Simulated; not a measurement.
Values are calculated unless marked as measured or tabulated.
Neutral neptunium, 93 electrons, occupied as [Hg] 5f5 6p5 6d1 7s2 (not the ground configuration).

Code: a radial shooting solver on a logarithmic mesh with Libxc functionals. Model: scalar-relativistic Kohn-Sham, Wu-Cohen GGA, spin-polarised, spherical densities, point nucleus; open shells are filled with parallel spins first (spin-orbit coupling, left out, can overturn this in heavy ions).

Energy parts (hartree):
part                       energy
total                 -28765.0843
kinetic                34036.7095
electron-nucleus      -73012.2381
Hartree                10690.2223
exchange-correlation    -479.7780

Orbitals (lengths in bohr, moments of r in powers of bohr; <r^-3> diverges for s and p1/2; r(max) is where P^2 peaks):
| orbital | occ. | eigenvalue (hartree) | <r^-3> | r(max) | <1/r> |
|---|---|---|---|---|---|
| 1s up | 1 | -4381.232 | - | 0.007954 | 125.5 |
| 1s down | 1 | -4381.231 | - | 0.007954 | 125.5 |
| 2s up | 1 | -822.5220 | - | 0.04746 | 29.56 |
| 2s down | 1 | -822.5204 | - | 0.04746 | 29.56 |
| 2p up | 3 | -680.2473 | 49790 | 0.04071 | 24.49 |
| 2p down | 3 | -680.2455 | 49790 | 0.04071 | 24.49 |
| 3s up | 1 | -208.3772 | - | 0.1344 | 10.88 |
| 3s down | 1 | -208.3600 | - | 0.1344 | 10.88 |
| 3p up | 3 | -169.0149 | 12130 | 0.1376 | 9.458 |
| 3p down | 3 | -168.9970 | 12130 | 0.1376 | 9.458 |
| 3d up | 5 | -135.5559 | 1333 | 0.1125 | 8.764 |
| 3d down | 5 | -135.5415 | 1334 | 0.1125 | 8.765 |
| 4s up | 1 | -53.41399 | - | 0.2992 | 4.750 |
| 4s down | 1 | -53.40116 | - | 0.2992 | 4.750 |
| 4p up | 3 | -40.56924 | 3207 | 0.3205 | 4.163 |
| 4p down | 3 | -40.55799 | 3206 | 0.3205 | 4.162 |
| 4d up | 5 | -27.87957 | 322.0 | 0.3235 | 3.760 |
| 4d down | 5 | -27.86728 | 321.9 | 0.3235 | 3.760 |
| 4f up | 7 | -14.50088 | 72.26 | 0.2804 | 3.418 |
| 4f down | 7 | -14.48287 | 72.26 | 0.2804 | 3.418 |
| 5s up | 1 | -11.92032 | - | 0.6205 | 2.147 |
| 5s down | 1 | -11.86070 | - | 0.6198 | 2.152 |
| 5p up | 3 | -7.93832 | 764.8 | 0.6906 | 1.846 |
| 5p down | 3 | -7.86056 | 771.1 | 0.6895 | 1.852 |
| 5d up | 5 | -3.81365 | 62.44 | 0.7806 | 1.530 |
| 5d down | 5 | -3.71520 | 63.25 | 0.7782 | 1.538 |
| 5f up | 5 | -0.16408 | 5.890 | 1.032 | 0.9406 |
| 5f down | 0 | -0.04828 | 5.725 | 1.025 | 0.9183 |
| 6s up | 1 | -1.85664 | - | 1.321 | 0.9148 |
| 6s down | 1 | -1.72856 | - | 1.319 | 0.9119 |
| 6p up | 3 | -0.90870 | 121.9 | 1.582 | 0.7236 |
| 6p down | 2 | -0.79400 | 117.3 | 1.590 | 0.7125 |
| 6d up | 1 | -0.10468 | 4.068 | 2.338 | 0.4178 |
| 6d down | 0 | -0.04817 | 2.761 | 2.536 | 0.3578 |
| 7s up | 1 | -0.17231 | - | 3.359 | 0.3224 |
| 7s down | 1 | -0.13850 | - | 3.553 | 0.2993 |
| 7p up | 0 | -0.04501 | 8.570 | 4.712 | 0.2148 |
| 7p down | 0 | -0.03251 | 6.387 | 5.073 | 0.1931 |

The highest occupied level is 6d up at -2.849 eV. The density falls to 0.001 e/bohr^3 at r = 5.31 bohr. Spin moment in Bohr magnetons: 7.

The run behind this needed 0.37 s on one thread (processor not recorded).
